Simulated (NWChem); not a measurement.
Molecule: C₂H₆Al₂F₄; SMILES of its parts [CH3][Al]([F])[F].[CH3][Al]([F])[F]

```xyz
14

Al     1.2610    -0.0432    -0.0760
Al    -1.2610     0.0432    -0.0760
C      0.0567     1.6588    -0.1536
H      0.9197     2.0789     0.4004
H     -0.7757     2.1362     0.4008
H      0.0705     2.0723    -1.1729
F      2.0570    -0.0698     1.3859
F      2.1534    -0.0744    -1.4791
C     -0.0567    -1.6588    -0.1536
H     -0.9197    -2.0789     0.4004
H      0.7757    -2.1362     0.4008
H     -0.0705    -2.0723    -1.1729
F     -2.0570     0.0698     1.3859
F     -2.1534     0.0744    -1.4791
```
Atoms are numbered in this order, from 1.

Program: NWChem. Structure relaxed at the PBE0/def2-SVP level. No frequency run checked for a minimum. GIAO values for the isolated, static molecule; σ is the absolute isotropic shielding, δ = σ(reference) − σ with the isolated reference molecule computed at the same levels (13C: tetramethylsilane, 19F: trichlorofluoromethane, 1H: tetramethylsilane).

| level | σ Al1 (ppm) | δ C3 (ppm) | δ H4 (ppm) | δ H6 (ppm) | δ F7 (ppm) | δ F8 (ppm) |
|---|---|---|---|---|---|---|
| BHandHLYP/pcSseg-1 | (withheld) | (withheld) | (withheld) | 0.31 | (withheld) | (withheld) |
| PBE/pcSseg-1 | 482.8 | -8.8 | 0.89 | 0.32 | -185.0 | -207.5 |
| LDA (Slater exchange, VWN5)/pcSseg-1 | 465.8 | -8.2 | 0.94 | 0.37 | -181.7 | -204.9 |

Q: What belongs in the gaps?

A: 
- BHandHLYP/pcSseg-1, σ Al1 (ppm): 507.1
- BHandHLYP/pcSseg-1, δ C3 (ppm): -11.0
- BHandHLYP/pcSseg-1, δ H4 (ppm): 0.84
- BHandHLYP/pcSseg-1, δ F7 (ppm): -160.1
- BHandHLYP/pcSseg-1, δ F8 (ppm): -178.5
